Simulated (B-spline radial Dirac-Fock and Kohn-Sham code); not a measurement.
Calculated with a radial finite-basis atomic code, using multi-electron Dirac-Fock with separately optimised hole states, Breit and Lamb-shift corrections added in first order. Free atoms and ions in their tabulated ground configurations, energies from the vacuum level.

Q: Order these levels by binding energy, lowest first.
A. Hs⁶⁺ 6p3/2
B. Bk⁵⁺ 6p3/2
C. W²⁺ 5p1/2
D. Pt⁴⁺ 5p1/2
E. Bh⁵⁺ 6p3/2
F. Fe 3p1/2

A: F (70.75 eV), C (73.76 eV), B (81.02 eV), E (99.56 eV), A (118.5 eV), D (128.3 eV).

Q: Order these levels by binding energy, lowest first.
A. Sg⁶⁺ 3p1/2
B. Fm⁴⁺ 3s
C. Th⁵⁺ 3p1/2
D. Pb⁺ 3p1/2
E. Pd³⁺ 2s
F. Mt 3d5/2

A: D (3575.1 eV), E (3663.2 eV), C (4897.0 eV), F (5733.4 eV), B (7272.4 eV), A (8331.4 eV).
